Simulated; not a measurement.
A set of 12 reactions (redistribution), with CCSD(T)/CBS values in kJ/mol:

```csv
reaction,ΔE
`[NH2][Zr]([NH2])([F])[I]` + `[F][InH][F]` → `[NH2][Zr]([NH2])([F])[F]` + `[F][InH][I]`,-100.4
`NC[O][SbH2]` + `CBS[SiH2]C` → `C[SiH2][S][SbH2]` + `CBOCN`,-94.4
`FC[TeH]` + `O=CC(F)BF` → `O=CC(F)[TeH]` + `FBCF`,-5.8
`C[O][InH][Br]` + `[F][Mg][O][SiH3]` → `[SiH3][O][InH][Br]` + `C[O][Mg][F]`,18.4
`F[CH2][AlH][GeH3]` + `NBO` → `[OH][AlH][CH2]F` + `N[BH][GeH3]`,3.4
`[OH][Mg][F]` + `N[C](F)(F)[GeH3]` → `[NH2][Mg][OH]` + `F[C](F)(F)[GeH3]`,118.3
`C=N[Si](N)(O)F` + `B[S][AlH2]` → `BS[Si](N)(O)F` + `C=[N][AlH2]`,22.9
`F[CH2][AlH][GeH3]` + `N[SiH]([SiH3])Br` → `[SiH3][AlH][GeH3]` + `N[SiH](Br)CF`,-15.0
`O[SiH2]S[SiH3]` + `CO[Si](Cl)(Cl)Cl` → `[SiH3]O[Si](Cl)(Cl)Cl` + `CS[SiH2]O`,-81.7
`[SH][Sn][SH]` + `CS[SiH](F)[SiH3]` → `C[S][Sn][SH]` + `F[SiH]([SiH3])S`,-1.3
`FB(CCl)[SiH2]S` + `BOC` → `BO[SiH2]S` + `CB(F)CCl`,-214.7
`[OH][In]([OH])[Br]` + `OB(F)F` → `[OH][In]([OH])[OH]` + `FB(F)Br`,172.6
```

Computed with an electronic-structure code on PBE0-D4/def2-TZVP structures; ΔE is electronic, products minus reactants. CCSD(T)/CBS adds triple-zeta CCSD(T) − MP2 to the extrapolated MP2 energy (def2 sets, frozen cores). This one scheme is used for every species. Functionals use def2-TZVPP. B3LYP here is the variant with VWN-RPA as its local correlation; programs differ in this. Elements past krypton have def2 core potentials. For Br, Ge, I, In, Mg, Sb, Sn, Te, Zr outer-core shells are correlated without core-valence functions, which leaves a few kJ/mol of doubt a bond. Scalar relativity is left out up to krypton. Each species was taken in one conformer, which may not be the lowest.

**Question.** Give the mean, mean absolute and largest difference (level minus CCSD(T)/CBS, kJ/mol) for: r2SCAN-D4, B3LYP-D4, B2PLYP, PBE, r2SCAN, PBE0, B3LYP, MP2/def2-TZVPP, CCSD/def2-TZVPP, CCSD(T)/def2-TZVPP, MP2/def2-QZVPP, SCS-MP2/def2-QZVPP, MP2/CBS(def2), CCSD/CBS(def2). (An estimate is asked.)

**Answer.** Computed: 
| level | mean | mean absolute | largest |
| --- | --- | --- | --- |
| r2SCAN-D4 | 0.6 | 3.7 | -9.9 |
| B3LYP-D4 | 0.2 | 3.6 | -9.8 |
| B2PLYP | -0.7 | 2.2 | -4.6 |
| PBE | 2.2 | 7.5 | 23.3 |
| r2SCAN | 0.4 | 3.7 | -9.5 |
| PBE0 | 1.9 | 5.5 | 12.2 |
| B3LYP | -0.5 | 4.2 | -7.7 |
| MP2/def2-TZVPP | -1.2 | 2.5 | -8.7 |
| CCSD/def2-TZVPP | -0.2 | 2.8 | -6.8 |
| CCSD(T)/def2-TZVPP | 0.2 | 1.9 | -6.8 |
| MP2/def2-QZVPP | -1.3 | 3.2 | -10.5 |
| SCS-MP2/def2-QZVPP | -1.1 | 2.3 | -8.3 |
| MP2/CBS(def2) | -1.4 | 3.3 | -10.8 |
| CCSD/CBS(def2) | -0.4 | 2.4 | 5.2 |

The largest T1 diagnostic in the set is 0.017, for `[OH][In]([OH])[OH]` (customary mark 0.02).

CCSD(T)/CBS is a level of theory with its own doubt, and the functionals carry their triple-zeta basis error, so these figures describe this set and don't rank the functionals.

Wall-clock times of runs on species here (4 to 14 atoms): PBE0-D4/def2-TZVPP single point (47 runs), 0.6 to 13 s each on 2 to 4 threads, plus one NVIDIA H100 GPU for one of the runs; B3LYP-D4/def2-TZVPP single point (47 runs), 0.75 to 19 s each on 2 to 4 threads, plus one NVIDIA H100 GPU for one of the runs; MP2/def2-QZVPP single point (40 runs), 2.5 to 69 s each on 2 to 4 threads, plus one NVIDIA H100 GPU for 2 of the runs; CCSD(T)/def2-QZVPP single point (7 runs), 6.5 to 68 s each on 2 to 4 threads, plus one NVIDIA H100 GPU for 5 of the runs; CCSD(T)/def2-TZVPP single point (47 runs), 2.8 s to 12 min each on 2 to 4 threads, plus one NVIDIA H100 GPU for 6 of the runs; PBE0-D4/def2-TZVP vibrational analysis (31 runs), 8 s to 7.1 min each on 2 to 4 threads. They ran on various AMD EPYC, Arm Neoverse and Intel Xeon processors (where recorded). Some hosts and some GPUs were shared with other jobs. The program was a development build.
